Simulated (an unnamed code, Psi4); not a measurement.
Molecule: methoxy(dimethyl)borane, C3H9BO, net charge 0, singlet state. SMILES: COB(C)C
Structure (B3LYP-D3(BJ)/def2-TZVP (unnamed code) minimum search):
```
B
O 1 1.3630
C 2 1.4212 1 122.88
H 3 1.0888 2 107.58 1 179.50
H 3 1.0924 4 108.98 2 120.76
H 3 1.0924 4 108.97 5 118.54
C 1 1.5715 2 116.45 3 179.98
H 7 1.0905 1 113.30 2 -0.15
H 7 1.0955 8 108.51 1 123.00
H 7 1.0955 8 108.49 9 114.06
C 1 1.5795 2 121.17 3 -0.03
H 11 1.0902 1 112.80 2 -179.82
H 11 1.0955 12 107.70 1 -123.24
H 11 1.0956 12 107.68 13 -113.62
```

Property: vertical triplet-singlet gap, E(triplet) - E(singlet), in eV. Set-up: 6-31G* and kin with 6d, 5d where marked; dispersion terms only where a functional's name holds one; each state is the SCF solution reached for its charge and spin; non-relativistic; open shells spin-unrestricted; valence correlation only; 6-311+G** with 5d; spin-orbit terms left out. First-principles rows: single points at B3LYP-D3(BJ) geometries (unnamed code). Levels can end on unlike triplets.

```tsv
level	program	vertical triplet-singlet gap, E(triplet) - E(singlet) (eV)
HF/6-31G*	unnamed code	7.02
PBE/6-311+G**	unnamed code	5.97
B3LYP/STO-3G	unnamed code	6.96
B3LYP/3-21G	unnamed code	6.49
B3LYP/6-31G*	unnamed code	6.44
B3LYP/6-311+G**	unnamed code	6.37
wB97X-D/6-31G*	Psi4	6.68
MP2/6-31G*	unnamed code	8.19
MP2/6-311+G**	unnamed code	8.04
PBE/def2-TZVPD	unnamed code	5.94
```

No value to compare with is used here. The 9 habitual levels span 5.97 (PBE/6-311+G**) to 8.19 eV (MP2/6-31G*); PBE/def2-TZVPD gives 5.94.

The levels are drawn from those run, B3LYP/6-31G* more often than the rest, none by its result; left out are runs that failed, that the program found above a lower state of the same kind, or whose <S^2> lies over 0.5 above the pure value.
